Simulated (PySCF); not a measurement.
Two-component Hartree-Fock for Po⁷⁴⁺ (polonium, charge +74)

Start: [Ne]. Calculated with PySCF 2.14 in an even-tempered Gaussian basis (16 s from 16 bohr⁻², ratio 2.6; 14 p from 20 bohr⁻², ratio 2.6; 6 d from 21 bohr⁻², ratio 2.8; 3 f from 430 bohr⁻², ratio 2.8): generalised Hartree-Fock with the X2C-1e Hamiltonian and a Gaussian nucleus; spin-orbit coupling (SO) screened by Boettger's factors.

```
spinor shell  electrons  ε, screened SO (eV)  weight of nominal j (screened SO)  rms radius, screened SO (bohr)
       1s1/2          2            -100844.0                              1.000                          0.0175
       2s1/2          2             -23820.0                              1.000                          0.0695
       2p1/2          2             -23235.7                              1.000                          0.0585
       2p3/2          4             -20694.5                              1.000                          0.0666
```

| quantity | screened SO |
| --- | --- |
| E (hartree) | -14715.39488 |
| M_J | 0 |
| ⟨J²⟩ | 0.000 |
| ⟨L²⟩ | 0.062 |
| ⟨S²⟩ | 0.062 |

Breit and QED terms are absent; they matter most for the inner s and p1/2 levels.

Densities and radii are taken from the X2C orbitals without a picture-change correction, which distorts them close to the nucleus.
